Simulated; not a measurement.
Input:

Input:
```yaml
crystal:
  periodic: [false, false, false]
  atoms:
    - {symbol: Cl, position_ang: [-1.43370246, -0.17800052, 0.01936132]}
    - {symbol: C, position_ang: [-0.00925733, 0.60505668, -0.02645622]}
    - {symbol: Cl, position_ang: [1.43849366, -0.13515052, -0.00566873]}
    - {symbol: H, position_ang: [-0.02590629, 1.69322759, -0.07403672]}
basis:
  gaussian:
    orbitals: def2-TZVP
hamiltonian:
  xc: {name: PBE0}
total_charge: 1
```

**Question.** Which total energy does the run end on?

**Answer.** -958.43541 Eh (PBE0/def2-TZVP). The basis has 111 functions.
